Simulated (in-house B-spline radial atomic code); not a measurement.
RPA and G0W0 for Cn VIII (Cn7+), [Rn] 5f14 6d5, highest spin, as one setting changes: the highest l of the empty states. Start: r2SCAN. A dash marks a level of low quasi-particle weight. Computed with an all-electron radial atomic-structure program (B-spline basis): all electrons, scalar-relativistic (spin-free one-electron X2C), finite nucleus, each spin shell either full or empty, empty states to the listed l with an (l + 1/2)⁻⁴ tail; G0W0 by contour deformation at full frequency.

The configuration is carried over from the isoelectronic series.

Without the two-electron picture change, the correlation of inner shells comes somewhat too large for so heavy an element.

```json
{"highest l of the empty states": "5", "RPA summed (Eh)": "-8.5562", "RPA extrapolated (Eh)": "-10.401", "G0W0 level (eV)": "6d up -104.38"}
{"highest l of the empty states": "6", "RPA summed (Eh)": "?", "RPA extrapolated (Eh)": "?", "G0W0 level (eV)": "?"}
{"highest l of the empty states": "7", "RPA summed (Eh)": "-9.6213", "RPA extrapolated (Eh)": "-10.389", "G0W0 level (eV)": "6d up -104.41"}
{"highest l of the empty states": "8", "RPA summed (Eh)": "-9.8398", "RPA extrapolated (Eh)": "-10.358", "G0W0 level (eV)": "6d up -104.41"}
{"highest l of the empty states": "9", "RPA summed (Eh)": "-9.97", "RPA extrapolated (Eh)": "-10.322", "G0W0 level (eV)": "6d up -104.40"}
{"highest l of the empty states": "10", "RPA summed (Eh)": "?", "RPA extrapolated (Eh)": "?", "G0W0 level (eV)": "?"}
{"highest l of the empty states": "11", "RPA summed (Eh)": "-10.103", "RPA extrapolated (Eh)": "-10.276", "G0W0 level (eV)": "6d up -104.39"}
```

Q: What belongs in the row for 10?

A: RPA summed (Eh): -10.051; RPA extrapolated (Eh): -10.296; G0W0 level (eV): 6d up -104.39.

Q: What belongs in the row for 6?

A: RPA summed (Eh): -9.2456; RPA extrapolated (Eh): -10.43; G0W0 level (eV): 6d up -104.38.

Cost: 7 timed runs behind this took 9.6 to 18 s of wall time each (median 14 s), on one thread (processor not recorded).
